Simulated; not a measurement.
Values are calculated unless marked as measured or tabulated.
Question: The nobelium ion No2+, 100 electrons, occupied as [Rn] 5f14. Code: a radial shooting solver on a logarithmic mesh with Libxc functionals. Model: Dirac Kohn-Sham, PBE, spin-unpolarised, spherical densities, finite nucleus; Fermi nuclear charge, rms radius 5.9 fm (estimated from 0.836 A^(1/3) + 0.57 fm). Some entries of the table are withheld. Estimate them.

orbital,occ.,eigenvalue (eV),<1/r> (bohr^-1)
1s1/2,2,-149482.6,(1)
2s1/2,2,-29090.22,38.79
2p1/2,2,(2),38.91
2p3/2,4,(3),25.71
3s1/2,2,-7583.122,(4)
3p1/2,2,-7165.653,13.85
3p3/2,4,-5631.420,10.34
3d3/2,4,(5),10.24
3d5/2,6,(6),9.622
4s1/2,2,-2050.032,5.964
4p1/2,2,-1853.444,(7)
4p3/2,4,-1433.282,(8)
4d3/2,4,-1123.717,4.491
4d5/2,6,-1050.019,4.271
4f5/2,6,-642.0818,4.038
4f7/2,8,-621.3677,3.956
5s1/2,2,-484.1302,2.717
5p1/2,2,-401.6579,2.607
5p3/2,4,-291.0877,2.143
5d3/2,4,-170.5698,1.923
5d5/2,6,-154.3549,1.833
6s1/2,2,-78.3865,1.119
6p1/2,2,-53.7358,0.9925
6p3/2,4,-37.1464,0.7882
5f5/2,6,-22.0196,1.305
5f7/2,8,-19.6774,1.259
7s1/2,0,-16.1193,0.3987
6d3/2,0,(9),0.4961
6d5/2,0,(10),0.4653

Answer: 
(1) 1s1/2 <1/r> (bohr^-1): 149.4
(2) 2p1/2 eigenvalue (eV): -28204.28
(3) 2p3/2 eigenvalue (eV): -21718.22
(4) 3s1/2 <1/r> (bohr^-1): 13.91
(5) 3d3/2 eigenvalue (eV): -4975.366
(6) 3d5/2 eigenvalue (eV): -4685.323
(7) 4p1/2 <1/r> (bohr^-1): 5.863
(8) 4p3/2 <1/r> (bohr^-1): 4.663
(9) 6d3/2 eigenvalue (eV): -13.4295
(10) 6d5/2 eigenvalue (eV): -12.6065

Time and hardware: the calculation behind this took 0.28 s of wall time on one thread (processor not recorded).
